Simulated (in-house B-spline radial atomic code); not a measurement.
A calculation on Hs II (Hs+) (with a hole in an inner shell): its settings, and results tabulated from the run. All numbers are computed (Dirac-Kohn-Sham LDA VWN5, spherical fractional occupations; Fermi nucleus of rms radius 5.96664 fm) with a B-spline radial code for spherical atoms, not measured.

In the input, a minus or plus after the letter marks the j = l - 1/2 or j = l + 1/2 subshell.

Command:
```bash
python run_scf.py task.json out
```
Settings (nuclear radius in fm, mass in u):
```
Z                108
configuration    1s2 2s2 2p6 3s2 3p6 3d10 4s2 4p6 4d10 4f14 5s2 5p6 5d-3 5d+6 5f14 6s2 6p6 6d6 7s2
hamiltonian      dirac
method           lda,vwn
spin_polarised   False
nucleus          fermi
rms_radius       5.96664
atomic_mass      269.13365
speed_of_light   137.035999084
```

Output (hartree, bohr):
```
 radial grid: 80 intervals, B-splines of order 8, outer radius 60 bohr

 iter        energy (Eh)    residual
    1      -42825.813024    3.20e+00
    2      -42831.142726    3.67e-01
    3      -42831.855248    1.30e-01
    4      -42831.905398    4.95e-02
    5      -42831.909129    1.14e-02
    6      -42831.909759    2.80e-03
    7      -42831.909832    5.25e-04
    8      -42831.909837    1.34e-04
    9      -42831.909838    1.43e-05
   10      -42831.909838    2.37e-07

 total energy                    -42831.90984
 kinetic                           58779.1983
 electron-nucleus                -116385.8880
 Hartree                           15405.7415
 exchange-correlation               -630.9616

 first-order corrections (not in the total)
   Gaunt                            76.8545
   retardation                      -7.8720
   frequency dependence             -2.1424
   self-energy                      71.5487
   Uehling                         -23.7490
   Wichmann-Kroll                    1.4668
   recoil                            0.0440

 orbital      occ     eigenvalue          <r>       <r^2>       <1/r>     <1/r^3>       <r^4>       r_max    small
 1s1/2      2.000     -6371.4068    0.0105282 0.000160334      169.67           - 7.88963e-08    0.005818  1.87e-01
 2s1/2      2.000     -1272.3944    0.0432154  0.00229157     44.8624           - 9.71106e-06     0.03717  4.58e-02
 2p1/2      2.000     -1237.8971    0.0338781  0.00149851     45.2646           - 5.16302e-06     0.02482  4.64e-02
 2p3/2      4.000      -913.6732    0.0465524  0.00264753     27.5174     64318.7  1.3859e-05     0.03612  3.59e-02
 3s1/2      2.000      -337.7138     0.113942   0.0150455     15.8759           - 0.000347705      0.1064  1.60e-02
 3p1/2      2.000      -320.9721      0.10565   0.0132001     15.8836           - 0.000282754     0.09712  1.61e-02
 3p3/2      4.000      -243.2474     0.128246   0.0191738     11.1539     17165.7 0.000576387      0.1191  1.30e-02
 3d3/2      4.000      -216.8335     0.109498   0.0140866     11.0595     3104.58 0.000349505     0.09029  1.29e-02
 3d5/2      6.000      -202.9320     0.115769   0.0156181     10.3004     2132.74 0.000420809     0.09579  1.22e-02
 4s1/2      2.000       -94.7430      0.24478   0.0678866     6.78195           -  0.00659498      0.2356  6.19e-03
 4p1/2      2.000       -86.6552      0.24049   0.0661086     6.69925           -  0.00640147        0.23  6.11e-03
 4p3/2      4.000       -64.8327     0.282379   0.0906363     5.08269     4937.72   0.0118761      0.2707  4.91e-03
 4d3/2      4.000       -52.1429     0.274199   0.0866151     4.91695     867.924   0.0114122      0.2567  4.69e-03
 4d5/2      6.000       -48.4818     0.285604   0.0937316     4.64634     575.612   0.0132981      0.2675  4.43e-03
 4f5/2      6.000       -31.7702     0.265437   0.0814651     4.42799     154.623   0.0112689      0.2197  4.08e-03
 4f7/2      8.000       -30.7097      0.27078   0.0846223     4.32703     141.015   0.0121013      0.2242  3.98e-03
 5s1/2      2.000       -24.0354     0.487283    0.265865     3.12939           -   0.0982699      0.4716  2.30e-03
 5p1/2      2.000       -20.4938     0.496794    0.277588     3.02574           -    0.108755      0.4771  2.19e-03
 5p3/2      4.000       -14.3807     0.580658    0.378594     2.39756     1376.08    0.202333       0.555  1.71e-03
 5d3/2      3.000        -9.1941     0.619252    0.434887     2.19165     215.627    0.278461       0.577  1.48e-03
 5d5/2      6.000        -8.3059     0.645432    0.472236     2.07976     139.932    0.328792      0.5998  1.38e-03
 5f5/2      6.000        -2.2902     0.777055    0.706745     1.68012     26.1618    0.863987      0.6592  9.46e-04
 5f7/2      8.000        -2.1173     0.796101    0.742537     1.63647     23.3675    0.960187      0.6725  9.07e-04
 6s1/2      2.000        -4.3698      1.01635     1.15162     1.36656           -     1.87058       0.949  6.45e-04
 6p1/2      2.000        -3.1550      1.09487     1.34278     1.25344           -     2.60871       1.003  5.55e-04
 6p3/2      4.000        -1.9711      1.33333     1.99488    0.981849     248.313      5.8602         1.2  3.77e-04
 6d3/2      2.400        -0.6279      1.80916     3.78314    0.714595     22.4419     24.3346        1.48  2.01e-04
 6d5/2      3.600        -0.5397      1.94099     4.36769    0.662823     13.4266     32.8583       1.571  1.73e-04
 7s1/2      2.000        -0.6023      2.55421     7.31582    0.499431           -     79.7469       2.241  9.93e-05
```

Cost of the run: 1.4 s on 1 thread of Intel(R) Xeon(R) 6975P-C, with other jobs on the host.

For the Dirac Hamiltonian the kinetic term is c α·p + (β - 1)c².
